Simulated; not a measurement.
# Reading a saddle point

A first-order saddle point of CH₃F₄Si, doublet, PBE0-D4/def2-TZVP, with one imaginary mode of 758i cm⁻¹:

```
atom    x (Å)    y (Å)    z (Å)
  F1   0.7901   0.0489   0.0139
 Si2  -0.0487  -1.0914  -1.1504
  F3   0.0514  -2.1881  -2.3085
  F4  -0.8998  -1.8034  -0.0109
  F5  -0.9776   0.0434  -1.7657
  C6   0.3161   1.1416   1.1912
  H7  -0.2836   1.8368   0.6190
  H8  -0.2229   0.5047   1.8800
  H9   1.2750   1.5075   1.5314
```

Program: an electronic-structure code. Basis: def2-TZVPP and def2-QZVPP. Cores are frozen in the correlated methods; orbitals are unrestricted. Extrapolation: Hartree–Fock as exp(−7.88 √X), correlation as X^−2.97.

(1) Which contacts change along the imaginary mode, and what lies on either side? (A judgement: the text doesn't fix the answer.)

(2) Which side is lower, and how far does the saddle lie above each? (Judge from chemistry; the value comes from the calculation.)

No T1 diagnostic of these runs exceeds 0.025. ⟨S²⟩ of the unrestricted Hartree–Fock references: 0.75 to 0.77 (a pure state has 0.75).

Results:

(1) By the calculation: The step is SiF₄ ([F][Si]([F])([F])[F]) + CH₃ → SiF₃ ([F][Si]([F])[F]) + CH₃F ([CH3][F]), with the molecules in contact on both sides. Shortening one way: F1–C6; lengthening the same way: F1–Si2.
```
  pair  one side (Å)  saddle (Å)  other side (Å)
 F1–C6          3.35        1.67            1.39
F1–Si2          1.56        1.83            2.75
```

(2) Computed: The side with F1–Si2 short is lower by 2.200 eV; the saddle lies 3.079 eV above it and 0.880 eV above the other (CCSD(T) at an estimated basis limit (MP2 extrapolated from triple and quadruple zeta, plus CCSD(T) − MP2 in triple zeta); electronic energies).

Radical steps of this kind take place in plasma deposition and etching.

Labels in which every atom is bracketed show which atoms are joined, not bond orders.

For scale, one of the runs: CCSD(T)/def2-TZVPP, 239 basis functions, launched by `dft run in.yaml --threads 4 --pin off --events-out ev --progress --plain --max-ram 46080MiB --backend cuda --devices 0, --max-vram 37GiB`. The run took 10 s on 4 CPU threads of an AMD EPYC 7R13 and a share of one NVIDIA H100 (shared host), with 0.85 GiB of host memory at its peak.
